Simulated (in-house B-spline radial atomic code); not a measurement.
# Pa3+: [Ne] 3s2 (3p1/2)2 (3p3/2)3 3d10 4s2 4p6 4d10 (4f5/2)6 (4f7/2)7 5s2 5p6 5d10 5f2 6s2 6p6 7s2 (with a hole in an inner shell)

All numbers are computed (Dirac-Kohn-Sham PBE0, spherical fractional occupations; Fermi nucleus of rms radius 5.69952 fm) with a radial B-spline atomic code at the basis-set limit, not measured.

Screening seen three ways: the hydrogenic charge with the same mean radius, Z_r = [3n² - l(l+1)]/(2<r>), the one with the same energy, Z_e = n√(-2ε), and Slater's rules. Values are occupation-weighted means over j. An effective charge above Z reflects the relativistic contraction of the inner shells.

```
shell  electrons   ε (eV)  <r> (bohr)     Z_r    Z_e  Slater
   1s          2  -113020     0.01388  108.07  91.14   90.70
   2s          2   -21200     0.05747  104.40  78.95   86.85
   2p          6   -18033     0.05331   93.78  72.81   86.85
   3s          2  -5445.4      0.1492   90.46  60.02   80.10
   3p          5  -4596.6       0.151   82.76  55.14   80.10
   3d         10  -3616.2      0.1397   75.18  48.91   70.85
   4s          2  -1448.9      0.3228   74.35  41.28   64.10
   4p          6  -1144.9      0.3441   66.84  36.69   64.10
   4d         10  -796.21      0.3578   58.69  30.60   52.85
   4f         13  -446.25      0.3507   51.33  22.91   41.80
   5s          2  -359.54      0.6681   56.13  25.70   35.20
   5p          6  -261.41      0.7421   49.19  21.92   35.20
   5d         10  -145.18      0.8643   39.92  16.33   21.85
   6s          2  -84.258       1.425   37.89  14.93   13.55
   6p          6   -57.35       1.681   31.53  12.32   13.55
   5f          2  -38.471        1.23   25.60   8.41   14.65
   7s          2  -26.152       3.092   23.77   9.70    5.85
```

The least bound orbital is 7s1/2 at -26.15 eV, and it is also the most diffuse (<r> = 3.092 bohr). The part-filled 3p shell lies below the filled 7s shell in orbital energy.

For the 1s electron the small component carries 12.4 % of the norm, the zero-frequency Breit interaction raises the level by 490.3 eV, self-energy by 335.1 eV, and vacuum polarisation lowers it by 82.28 eV.

Caution: exact exchange at fractional occupations of open shells leaves self-interaction of up to several eV.

The run behind this took 1.8 s of wall time on one thread (processor not recorded).
